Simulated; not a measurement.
Values are calculated unless marked as measured or tabulated.
Fractional charge and spin in the 6s shell of protactinium: the spin-up occupation runs from 0 to 1 and the spin-down occupation from 0 to 1; the fullest corner is Pa3+, [Xe] 4f14 5d10 5f(up 1, down 1) 6p6 6s(up 1, down 1). Level of theory: scalar-relativistic Kohn-Sham, LDA (Slater exchange, Perdew-Wang correlation), spin-polarised, spherical densities, point nucleus (a radial shooting solver on a logarithmic mesh with Libxc functionals). Energy (eV) above the fullest corner. The planes named below are the two flat planes that join the four corners, with an edge along up + down = one added electron.

\begin{tabular}{lrrrrr}
down \ up & 0 & 0.25 & 0.5 & 0.75 & 1 \\ \hline
0 & 163.172 & 139.751 & 117.185 & 95.467 & 74.589 \\
0.25 & 139.751 & 117.232 & 95.560 & 74.727 & 54.724 \\
0.5 & 117.185 & 95.560 & 74.772 & 54.814 & 35.677 \\
0.75 & 95.467 & 74.727 & 54.814 & 35.721 & 17.439 \\
1 & 74.589 & 54.724 & 35.677 & 17.439 & 0.000 \\
\end{tabular}

Corners above the fullest one (they belong to Pa4+ and the next ion): (up 1, down 0) 74.589 eV, (up 0, down 1) 74.589 eV, (up 0, down 0) 163.17 eV. With half an added electron in each spin the energy lies 0.183 eV from the planes, and with half an added electron in spin up alone -1.695 eV. The planes are only a guide here: the flat-plane condition holds for ground states with one frontier orbital, while this shell lies below other occupied shells, so the corners above the fullest one are inner-hole states and not the ground states of those ions.

Timing: 15 timed runs behind this took 0.36 to 4.3 s of wall time each (median 0.39 s), on one thread (processor not recorded).
